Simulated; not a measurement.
The numbers below are computed, except where a source is named.
Ionisation ladder of dubnium, from Db I to Db XIV. Each ion is in the ground configuration listed by NIST, and IE = E(next ion) - E(this ion). Code: a radial shooting solver on a logarithmic mesh with Libxc functionals. Model: non-relativistic Kohn-Sham, LDA (Slater exchange, Perdew-Wang correlation), spin-unpolarised, spherical densities, point nucleus; relativity is left out, which matters for an element this heavy.

species      configuration  E (hartree)  IE, Delta-SCF (eV)  -e(HOMO) (eV)  HOMO  IE, NIST (eV)    kind  error (eV)
Db I     [Rn] 5f14 6d3 7s2  -35118.8389               9.592          4.363    7s            6.8  theory      +2.792
Db II    [Rn] 5f14 6d2 7s2  -35118.4864              13.828         10.777    7s             14  theory      -0.172
Db III   [Rn] 5f14 6d2 7s1  -35117.9782              20.116         16.941    7s             23  theory      -2.984
Db IV        [Rn] 5f14 6d2  -35117.2390              34.509         29.044    6d             33  theory      +1.509
Db V         [Rn] 5f14 6d1  -35115.9708              45.936         40.104    6d             43  theory      +2.936
Db VI            [Rn] 5f14  -35114.2827              100.10         83.411    6p             86  theory       +14.1
Db VII           [Rn] 5f13  -35110.6042              122.05         100.18    6p             99  theory       +23.1
Db VIII          [Rn] 5f12  -35106.1189              144.94         117.64    6p            126  theory       +18.9
Db IX            [Rn] 5f11  -35100.7925              168.70         135.74    6p            145  theory       +23.6
Db X             [Rn] 5f10  -35094.5929              193.28         154.44    6p            172  theory       +21.3
Db XI             [Rn] 5f9  -35087.4898              218.64         173.71    6p            196  theory       +22.6
Db XII            [Rn] 5f8  -35079.4549              244.74         193.52    6p            221  theory       +23.8
Db XIII           [Rn] 5f7  -35070.4608              271.55         213.86    6p            254  theory       +17.6
Db XIV            [Rn] 5f6  -35060.4814              299.04         234.71    6p            274  theory       +25.0

Reference values: NIST Atomic Spectra Database (exp. = measured, semi-emp. = semi-empirical, theory = theoretical value adopted there). Errors are taken from the NIST values before rounding. The ionisation energy per charge of the ion left behind rises most, in proportion, at Db VI ([Rn] 5f14), from 9.187 to 16.683 eV. Relativity is left out here, which matters for elements this heavy. Spin polarisation and multiplet splitting are left out, so open shells lie too high by an amount that depends on their filling.

Beside tabulated values, note that spin-unpolarised runs miss the spin-polarisation part of the exchange energy of open shells.

Run times: 15 timed runs behind this took 0.15 to 0.17 s of wall time each (median 0.16 s), on one thread (processor not recorded).
